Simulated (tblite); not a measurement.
Compound: C6H11N3OSi.
Atom-mapped SMILES: `[CH3:1][CH2:2][CH2:3][n:4]1[n:5][c:6]([SiH3:7])[c:8]([CH:9]=[O:10])[n:11]1` (hydrogens: H12, H13, H14 on C1; H15, H16 on C2; H17, H18 on C3; H19, H20, H21 on Si7; H22 on C9)

The geometry is computed with GFN2-xTB (gas phase).

(1) What internal coordinates does the optimisation give?

## Answers

(1) 
```tsv
bond	length (Å)
C1–C2	1.523
C2–C3	1.531
C3–N4	1.434
N4–N5	1.318
N5–C6	1.324
C6–Si7	1.876
C6–C8	1.415
C8–C9	1.438
C9=O10	1.211
C8–N11	1.337
N4–N11	1.301
C1–H12, C1–H13, C1–H14	1.087
C2–H15, C2–H16	1.091
C3–H17, C3–H18	1.092
Si7–H19, Si7–H20, Si7–H21	1.462
C9–H22	1.104
```

Bonds in one row agree within 0.01 Å and their mean is given. A selection of angles:
```tsv
angle	degrees
C1–C2–C3	111.7
C2–C3–N4	110.8
C3–N4–N5	122.2
C3–N4–N11	122.3
N5–N4–N11	115.4
N4–N5–C6	105.5
N5–C6–Si7	129.0
N5–C6–C8	106.5
Si7–C6–C8	124.5
C6–C8–C9	124.2
C6–C8–N11	108.4
C9–C8–N11	127.4
C8–C9–O10	122.1
N4–N11–C8	104.1
```

Dihedral angles: C1–C2–C3–N4 -67° (synclinal); C2–C3–N4–N5 103° (anticlinal); C6–C8–C9–O10 0° (synperiplanar). The mirror-image conformer, all signs reversed, is as good.

N4 (pyrrole-type nitrogen) is planar (angles 122.3°, 122.2° and 115.4°, sum 360.0°, 0.01 Å off the plane of its three neighbours). The C–C distances run from 1.415 Å (C6–C8, aromatic) to 1.531 Å (C2–C3, drawn single), a spread of 0.116 Å. Of the pairs four or more bonds apart, Si7···O10 is among the closest relative to their van der Waals radii: 2.90 Å, 80 % of the sum of Bondi's values. The 5-membered ring N4–N5–C6–C8–N11 has internal angles of 104.1° to 115.4°; it is planar, 0.00 Å rms from its mean plane, widest ring torsion 0°. N11 (pyridine-type nitrogen) is bent (angle 104.1°). The C–N distances run from 1.324 Å (N5–C6, aromatic) to 1.434 Å (C3–N4, drawn single), a spread of 0.110 Å. Si7 (SiH3 silicon) is distorted tetrahedral (angles from 106.0° to 114.2°).

Point group: C1 (no symmetry element, even within 0.4 Å). Its lowest GFN2-xTB frequency is 10 cm⁻¹, too small to tell a flat minimum from a shallow saddle. The numbers are those of one conformer. 3 starts were optimised and ended at 0.00, 0.27 and 4.77 kcal/mol (GFN2-xTB); the lowest of these is shown.

Wall-clock times with 22 atoms in the input: GFN2-xTB geometry optimisation, 0.61 s; GFN2-xTB harmonic vibrations run, 0.9 s. They ran on one thread of Arm Neoverse V2. Each time covers all that its run computed. The hosts were shared with other jobs, which can slow a run.
